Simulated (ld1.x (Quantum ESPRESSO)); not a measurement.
Building the TM potential for Po (Z = 84) (PBE, scalar-relativistic).

ld1.x (Quantum ESPRESSO) 7.5 input, shortened:

```
&input
   title='Po', zed=84., rel=1, dft='PBE', iswitch=3,
   config='[Xe] 4f14 5d10 6s1.5 6p4.5 6d-2'
 /
 &inputp
   pseudotype=2, tm=.true., lloc=-1, rcloc=1.35,
   nlcc=.false.
 /
3
6S  1  0   1.50   0.00  1.80  1.80  0.0
6P  2  1   4.50   0.00  2.05  2.05  0.0
6D  3  2  -2.00   0.25  1.75  1.75  0.0
 &test
   configts(1)='6s1.5 6p4.5'
 /
```

- Cutoffs needed: 30 Ry and 45 Ry (the cutoffs (Ry, on a coarse ladder) from which the occupation-weighted sum of valence levels, in a spherical-Bessel basis at the reference potential, stays within 10 and 1 mRy of its value at 400 Ry)
- Ghost test: ghost states, extra bound levels that the all-electron valence spectrum of the same l lacks: s at -212.3 eV, d at -92.4 eV, p at -77.6 eV, d at -4.7 eV; a true bound ghost makes a file unfit for plane-wave use (spherical-Bessel basis up to 400 Ry, 20 bohr box)
- Largest excitation error: +27 meV (all-electron minus pseudo) for 6s0 6p6, out of 7 test configurations

Timing: the run behind this took 2.1 s of wall time on one thread (processor not recorded).
